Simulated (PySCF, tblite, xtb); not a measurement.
Two rigid molecules brought together: HCl ··· C6F6 (SMILES Cl and Fc1c(F)c(F)c(F)c(F)c1F). Monomers: optimised at B3LYP-D3(BJ) (def2-TZVP), held rigid. Orientation: lowest of the rigid-body minima from ten starts at GFN2-xTB. Only R, the distance of the centres of mass, is varied, so the lowest point isn't the relaxed dimer. The table gives interaction energies.

| R / Å | A | B | C |
|---|---|---|---|
| 2.47 | 97.16 | 15.90 | 28.82 |
| 2.64 | 53.67 | -4.06 | 7.23 |
| 2.83 | 26.05 | -12.98 | -4.11 |
| 3.06 | 9.60 | -15.28 | -9.08 |
| 3.24 | 3.65 | -14.62 | -9.99 |
| 3.47 | 0.32 | -12.90 | -9.68 |
| 3.72 | -0.85 | -10.83 | -8.69 |
| 4.05 | -1.02 | -8.31 | -7.19 |
| 4.54 | -0.70 | -5.38 | -5.22 |
| 5.27 | -0.48 | -2.75 | -3.14 |
| 6.27 | -0.36 | -1.20 | -1.63 |
| 7.53 | -0.23 | -0.53 | -0.80 |

Energies in kJ/mol.

Question: Assign the columns to these levels of theory: GFN1-xTB run with xtb 6.7.1; GFN2-xTB in tblite; restricted B3LYP/6-31G*, spherical d, no counterpoise correction in PySCF 2.14.0.

Answer: A is RKS-B3LYP/6-31G*; B is GFN2-xTB; C is GFN1-xTB.
